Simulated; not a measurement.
# Cost against result

Saddle point of C2H4ClI, singlet (C₂H₄ClI (ClCCI) → C₂H₃Cl (C=CCl) + HI; bonds formed: I1–H8; bonds broken: I1–C2, C5–H8), PBE0-D4/def2-TZVP structure:

I1  (-2.495, 0.730, -0.232)
C2  (0.049, -0.824, -0.242)
H3  (-0.442, -1.550, 0.393)
H4  (0.003, -0.966, -1.314)
C5  (0.685, 0.275, 0.328)
Cl6  (1.700, 1.289, -0.647)
H7  (0.970, 0.244, 1.375)
H8  (-0.470, 0.801, 0.339)
(Å)

Barriers are electronic and count from the start structure reached by relaxing down the imaginary mode.

Basis: as named in each row; cores frozen in the correlated methods. Filled d shells of the heavier atoms are correlated. Core potentials replace the inner electrons of the atoms past krypton. The def2 sets are not built for correlating such inner shells, so the correlated values are less sure here. B3LYP uses VWN-RPA correlation. Extrapolation: Hartree–Fock as exp(−7.88 √X), correlation as X^−2.97.

Times are rough, for one single point on 4 threads of a shared host (Intel Xeon 6975P-C).

The estimate by CCSD(T) at an estimated basis limit (MP2 extrapolated from triple and quadruple zeta, plus CCSD(T) − MP2 in triple zeta) is 2.769 eV.

```json
{"method": "SPW92", "basis": "def2-SVP", "time (s)": "under 1", "barrier (eV)": "2.214", "method less estimate": "-0.554"}
{"method": "PBE-D4", "basis": "def2-SVP", "time (s)": "under 1", "barrier (eV)": "2.230", "method less estimate": "-0.539"}
{"method": "PBE0-D4", "basis": "def2-SVP", "time (s)": "under 1", "barrier (eV)": "2.563", "method less estimate": "-0.206"}
{"method": "SPW92", "basis": "def2-TZVPP", "time (s)": "under 1", "barrier (eV)": "2.254", "method less estimate": "-0.515"}
{"method": "PBE-D4", "basis": "def2-TZVPP", "time (s)": "1", "barrier (eV)": "2.267", "method less estimate": "-0.501"}
{"method": "BLYP-D4", "basis": "def2-TZVPP", "time (s)": "1", "barrier (eV)": "2.193", "method less estimate": "-0.575"}
{"method": "B3LYP-D4", "basis": "def2-TZVPP", "time (s)": "1", "barrier (eV)": "2.459", "method less estimate": "-0.309"}
{"method": "PBE0-D4", "basis": "def2-TZVPP", "time (s)": "1", "barrier (eV)": "2.583", "method less estimate": "-0.185"}
{"method": "CAM-B3LYP-D4", "basis": "def2-TZVPP", "time (s)": "2", "barrier (eV)": "2.701", "method less estimate": "-0.067"}
{"method": "BHLYP-D4", "basis": "def2-TZVPP", "time (s)": "2", "barrier (eV)": "2.776", "method less estimate": "0.007"}
{"method": "r2SCAN0-D4", "basis": "def2-TZVPP", "time (s)": "2", "barrier (eV)": "2.643", "method less estimate": "-0.126"}
{"method": "r2SCAN-D4", "basis": "def2-TZVPP", "time (s)": "2", "barrier (eV)": "2.410", "method less estimate": "-0.359"}
{"method": "wB97M-V", "basis": "def2-SVP", "time (s)": "2", "barrier (eV)": "2.773", "method less estimate": "0.004"}
{"method": "CCSD(T)", "basis": "def2-SVP", "time (s)": "3", "barrier (eV)": "2.778", "method less estimate": "0.010"}
{"method": "wB97X-V", "basis": "def2-TZVPP", "time (s)": "3", "barrier (eV)": "2.886", "method less estimate": "0.117"}
{"method": "B2PLYP", "basis": "def2-TZVPP", "time (s)": "3", "barrier (eV)": "2.613", "method less estimate": "-0.155"}
{"method": "PBE-QIDH", "basis": "def2-TZVPP", "time (s)": "3", "barrier (eV)": "2.848", "method less estimate": "0.079"}
{"method": "B97M-V", "basis": "def2-TZVPP", "time (s)": "3", "barrier (eV)": "2.543", "method less estimate": "-0.226"}
{"method": "wB97M-V", "basis": "def2-TZVPP", "time (s)": "4", "barrier (eV)": "2.778", "method less estimate": "0.010"}
{"method": "RPA on PBE", "basis": "def2-TZVPP", "time (s)": "4", "barrier (eV)": "2.705", "method less estimate": "-0.063"}
{"method": "MP2", "basis": "def2-QZVPP", "time (s)": "10", "barrier (eV)": "2.977", "method less estimate": "0.208"}
{"method": "CCSD(T)", "basis": "def2-TZVPP", "time (s)": "32", "barrier (eV)": "2.802", "method less estimate": "0.033"}
```

All methods are single points on the PBE0-D4 structures.

T1 diagnostic: at most 0.032. The T1 diagnostic is large here, which may signal multireference character or strong orbital relaxation, so CCSD(T) is less sure.
